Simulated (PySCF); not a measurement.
# Core-level binding energies of `F[SiH2][CH2][GeH3]`

Species: CH7FGeSi.
Z-matrix (Å and degrees, PBE0-D3(BJ)/def2-SVP geometry), rows numbered from 1:
```
F 
Si  1  1.6303
C   2  1.8584  1  109.68
Ge  3  1.9633  2  114.57  1   179.11
H   2  1.4907  1  107.44  3  -120.70
H   2  1.4906  1  107.37  3   120.54
H   3  1.1027  2  109.32  1    58.02
H   3  1.1026  2  109.55  1   -59.37
H   4  1.5400  3  110.02  2    61.67
H   4  1.5402  3  109.91  2   -58.20
H   4  1.5388  3  109.55  2  -178.22
```

Computed, not measured: PySCF, delta-SCF UKS SCAN, pcX-2 on the ionised atom, pcseg-1 elsewhere, spin-free X2C. Binding energies are ΔSCF values: E(core-ionised, relaxed orbitals) − E(ground state) at a fixed geometry, referred to the vacuum level.

Problem. Give the core binding energies atom by atom.

Solution. 
| atom(s) | bonded to | level | binding energy (eV) | 2p1/2 (eV) | count |
| --- | --- | --- | --- | --- | --- |
| F1 | Si | F 1s | 692.07 | – | 1 |
| Si2 | F, C and 2 H | Si 2p3/2 | 107.80 | 108.43 | 1 |
| Si2 | F, C and 2 H | Si 1s | 1847.72 | – | 1 |
| C3 | 2 H, Ge and Si | C 1s | 290.30 | – | 1 |

Problem. Which effective nuclear charge Zeff reproduces each element's mean 1s value in the hydrogen-like formula E = 13.606 eV × Zeff²?

Solution. C (Z = 6): mean 290.3 eV, Zeff = 4.62, Z − Zeff = 1.38; F (Z = 9): mean 692.1 eV, Zeff = 7.13, Z − Zeff = 1.87; Si (Z = 14): mean 1847.7 eV, Zeff = 11.65, Z − Zeff = 2.35. Means run over the listed sites, weighted by atom count.

Problem. Which photon wavelength matches the C 1s of C3 threshold?

Solution. λ = hc/E = 12398.42 eV Å / 290.30 eV = 42.709 Å.

2p3/2 and 2p1/2 are the ΔSCF energy of one spin-free 2p hole plus the eigenvalues of a spin–orbit and ligand-field matrix of the shell. 2p1/2 minus 2p3/2 (ligand field included): Si 0.63 eV. No level of germanium is listed. One conformer (not necessarily the lowest) at the PBE0-D3(BJ)/def2-SVP geometry, without solvent, vibrations or thermal averaging.

On an Arm Neoverse V1 with one thread, shared host, this took 23 s of wall time.
